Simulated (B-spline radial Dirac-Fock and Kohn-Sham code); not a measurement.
**X-ray emission lines of Hs⁷²⁺**

System: hassium as Hs⁷²⁺, configuration 1s2 2s2 2p6 3s2 3p6 3d10 4s2 4p6 (predicted ground configuration).

Level of theory: relaxed Dirac-Fock hole states (ΔSCF) with Breit and QED corrections and a finite nucleus; an atomic code on a B-spline grid. A line energy is the difference of two single-hole energies; the list is a selection of electric-dipole transitions between resolved j subshells. No correlation.

```tsv
line	energy (eV)	wavelength (Å)
Kβ2'	172204.5	0.071998
Kβ2''	171450.7	0.072315
Kβ1	166634.6	0.074405
Kβ3	164447.2	0.075395
Kα1	148082.0	0.083727
Kα2	139343.6	0.088977
Lγ3	33905.5	0.36568
Lγ2	33151.7	0.37399
Lγ5	31879.4	0.38892
Lβ3	28335.6	0.43756
Lβ1	27976.4	0.44317
Lβ4	26148.2	0.47416
Lη	24635.9	0.50327
Lβ6	23141.0	0.53578
Lα1	19630.9	0.63158
Lα2	19238.0	0.64448
Lℓ	15897.5	0.77990
Mζ1	4491.7	2.7603
Mζ2	4130.7	3.0015
```

Values without a named source are computed, but for edge energies of neutral atoms, which are taken from tables.
